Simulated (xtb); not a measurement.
C₂H₂F, charge -1, singlet, geometry from GFN2-xTB, atoms displaced at random by about 0.06 Å a coordinate; GFN2-xTB in xtb.

Starting point, a job that works:

Input for xtb:
```
$ xtb mol.xyz --gfn 2 --chrg -1 --uhf 0 --opt --json

# file mol.xyz
5

C      0.14146996     0.36942559    -0.03340813
C      1.30499991    -0.27013608     0.04318834
F     -0.99335445    -0.29625838     0.03452118
H     -0.16430497     1.55850306    -0.05761096
H      2.11148868     0.54464147    -0.02950448
```

It converges to -10.10007 Eh.

Edit:
```diff
-$ xtb mol.xyz --gfn 2 --chrg -1 --uhf 0 --opt --json
+$ xtb mol.xyz --gfn 2 --chrg -1 --uhf 0 --opt --iterations 3 --json
```

Q: What does the program do after this edit?

A: --iterations 3 is too few SCF cycles. The run doesn't converge: `-1- scf: Self consistent charge iterator did not converge`.

Edit:
```diff
-$ xtb mol.xyz --gfn 2 --chrg -1 --uhf 0 --opt --json
+$ xtb mol.xyz --gfn 3 --chrg -1 --uhf 0 --opt --json
```

Q: Predict the outcome of the edited job.

A: --gfn 3 names no method. The program accepts it and gives the same energy as the correct input, -10.10007 Eh, so here the slip does no harm.

Edit:
```diff
-$ xtb mol.xyz --gfn 2 --chrg -1 --uhf 0 --opt --json
+$ xtb mol.xyz --gfn 2 --chrg -1 --uhf 0 --opt --solvent --json
```

Q: What does the program do after this edit?

A: An option is misspelt. The program ignores the option; the run is otherwise unchanged.
